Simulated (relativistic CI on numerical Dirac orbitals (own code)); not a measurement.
**Cm5+ (5f5) in a crystal field**

Calculated by Dirac-Coulomb-Breit CI, orbitals from a KLI potential per configuration, model QED, one configuration in a parametric crystal field, unscaled Slater integrals (own radial code). With so little scaling, terms lie 10 to 35 % too far apart, which can change the order of excited levels.

Field parameters in Wybourne normalisation. The field is a parameter set, without covalency.

S and J are read from ⟨S²⟩ = S(S + 1) and ⟨J²⟩ = J(J + 1) of each level; they are not fictitious spins.

D3d, B20 = 3650, B40 = -4610, B43 = -1670, B60 = -340, B63 = 2040, B66 = 1560 cm⁻¹, the lowest 16 levels:

| E (cm⁻¹) | Degeneracy | Irrep | S | J |
| --- | --- | --- | --- | --- |
| 0.0 | 2 | Γ4 | 2.25 | 2.52 |
| 429 | 2 | Γ5+Γ6 | 2.23 | 2.53 |
| 1471 | 2 | Γ4 | 2.25 | 2.53 |
| 4701 | 2 | Γ4 | 2.36 | 3.49 |
| 4841 | 2 | Γ5+Γ6 | 2.35 | 3.51 |
| 5051 | 2 | Γ4 | 2.35 | 3.51 |
| 6103 | 2 | Γ4 | 2.37 | 3.51 |
| 8815 | 2 | Γ4 | 2.39 | 4.30 |
| 8950 | 2 | Γ5+Γ6 | 2.40 | 4.43 |
| 9098 | 2 | Γ4 | 2.39 | 4.45 |
| 9389 | 2 | Γ4 | 2.39 | 4.48 |
| 10212 | 2 | Γ5+Γ6 | 2.39 | 4.40 |
| 10841 | 2 | Γ4 | 2.21 | 2.77 |
| 11086 | 2 | Γ5+Γ6 | 2.14 | 2.67 |
| 11455 | 2 | Γ4 | 2.15 | 2.65 |
| 11493 | 2 | Γ5+Γ6 | 2.27 | 2.86 |

Principal g values of the ground doublet: 0.69, 0.96, 0.96.

C2v, B20 = 3110, B22 = 1690, B40 = 1670, B42 = -1230, B44 = -3520, B60 = 2640, B62 = 1700, B64 = -1600, B66 = -2580 cm⁻¹, the lowest 10 levels:

```json
{"E (cm⁻¹)": "0.0", "Degeneracy": "2", "S": "2.25", "J": "2.57"}
{"E (cm⁻¹)": "927", "Degeneracy": "2", "S": "2.24", "J": "2.55"}
{"E (cm⁻¹)": "1590", "Degeneracy": "2", "S": "2.24", "J": "2.54"}
{"E (cm⁻¹)": "4586", "Degeneracy": "2", "S": "2.36", "J": "3.55"}
{"E (cm⁻¹)": "5223", "Degeneracy": "2", "S": "2.35", "J": "3.48"}
{"E (cm⁻¹)": "5743", "Degeneracy": "2", "S": "2.36", "J": "3.50"}
{"E (cm⁻¹)": "6115", "Degeneracy": "2", "S": "2.36", "J": "3.48"}
{"E (cm⁻¹)": "8705", "Degeneracy": "2", "S": "2.39", "J": "4.48"}
{"E (cm⁻¹)": "9267", "Degeneracy": "2", "S": "2.39", "J": "4.43"}
{"E (cm⁻¹)": "9678", "Degeneracy": "2", "S": "2.38", "J": "4.33"}
```

Principal g values of the ground doublet: 0.02, 0.06, 1.44.

The next free-ion level lies 4517 cm⁻¹ above the lowest; the field splits the ground level into components whose J stays near 5/2 as long as their spread is small against that gap.

Levels of this model without a field, named by their leading LS term: 6H°_5/2 0, 6H°_7/2 4517, 6H°_9/2 8711, 6F°_3/2 10588, 6F°_5/2 10623, 6F°_1/2 10983, 6H°_11/2 12389, 6F°_7/2 14637 cm⁻¹.
